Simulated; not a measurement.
Mo+, 41 electrons, occupied as [Kr] 4d5. Calculated with a radial shooting solver on a logarithmic mesh with Libxc functionals: scalar-relativistic Kohn-Sham, LDA (Slater exchange, VWN5 correlation), spin-polarised, spherical densities, finite nucleus; open shells are filled with parallel spins first (spin-orbit coupling, left out, can overturn this in heavy ions); Fermi nuclear charge, rms radius 4.4091 fm.

Unscreened Slater integrals over Kohn-Sham orbitals (eV). They are taken over the spin-up orbitals. Empty in this configuration: 5s.

integral,value
"F0(4d,4d)",13.270
"F2(4d,4d)",6.4756
"F4(4d,4d)",4.1666
"F0(4d,4p)",15.640
"F2(4d,4p)",7.2930
"G1(4d,4p)",8.9049
"G3(4d,4p)",5.3728
"F0(4d,4s)",16.152
"G2(4d,4s)",6.1962
"F0(4d,3d)",18.356
"F2(4d,3d)",2.9458
"F4(4d,3d)",1.2273
"G0(4d,3d)",0.92176
"G2(4d,3d)",1.0278
"G4(4d,3d)",0.77094
"F0(4d,5s)",9.1988
"G2(4d,5s)",2.2033
"F0(4p,4p)",19.751
"F2(4p,4p)",10.332
"F0(4p,4s)",20.799
"G1(4p,4s)",14.036
"F0(4p,3d)",25.703
"F2(4p,3d)",5.8501
"G1(4p,3d)",1.8743
"G3(4p,3d)",1.8059
"F0(4p,5s)",9.7845
"G1(4p,5s)",0.69213
"F0(4s,4s)",22.050
"F0(4s,3d)",28.167
"G2(4s,3d)",2.3042
"F0(4s,5s)",9.8936
"G0(4s,5s)",0.43694
"F0(3d,3d)",59.643
"F2(3d,3d)",29.341
"F4(3d,3d)",18.632
"F0(3d,5s)",10.495
"G2(3d,5s)",0.22690
"F0(5s,5s)",7.7928

Derived for the open shells (J is the average intra-shell exchange parameter used in DFT+U). 4d: Racah B = F2/49 - 5 F4/441 = 0.08492 eV, C = 35 F4/441 = 0.3307 eV, C/B = 3.89, F4/F2 = 0.643, J = (F2 + F4)/14 = 0.7602 eV.

Run time: the run behind this took 0.24 s of wall time on one thread (processor not recorded).
